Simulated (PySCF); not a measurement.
In(Cl)2(OH)(OH2) (Cl2H3InO2), SMILES O.[OH][In]([Cl])[Cl] (of its parts, which are bonded in the computed structure), neutral, multiplicity 1.

The structure is a stationary point at PBE-D3(BJ)/def2-SVP. The structure was generated by enumeration; whether it is a known compound was not checked. The def2 effective core potentials stand for the cores of In; spin–orbit coupling is left out. One conformer was computed; it need not be the lowest.

Method: PBE-D3(BJ)/def2-SVP in PySCF.

Frequencies are harmonic and unscaled.

| mode | ν (cm⁻¹) | IR (km/mol) | moving atoms (share of kinetic energy) |
|---|---|---|---|
| 1 | 73 | 1.8 | O 56 %, Cl 24 %, H 12 %, In 8 % |
| 2 | 84 | 8.1 | Cl 75 %, In 16 %, O 8 % |
| 3 | 88 | 3.9 | Cl 36 %, In 31 %, O 28 % |
| 4 | 108 | 5.2 | O 56 %, Cl 21 %, In 15 %, H 8 % |
| 5 | 224 | 63.3 | O 76 %, H 12 %, In 10 % |
| 6 | 280 | 26.4 | H 55 %, O 38 % |
| 7 | 291 | 50.0 | O 50 %, H 44 % |
| 8 | 336 | 19.2 | Cl 87 %, In 9 % |
| 9 | 376 | 51.2 | Cl 68 %, In 30 % |
| 10 | 447 | 71.6 | H 86 %, O 14 % |
| 11 | 549 | 41.1 | O 75 %, H 14 %, In 11 % |
| 12 | 578 | 147.1 | H 83 %, O 15 % |
| 13 | 775 | 70.7 | H 91 %, O 9 % |
| 14 | 968 | 257.2 | H 94 % |
| 15 | 1564 | 51.1 | H 94 % |
| 16 | 3126 | 281.5 | H 94 % |
| 17 | 3700 | 90.3 | H 94 % |
| 18 | 3717 | 52.1 | H 94 % |
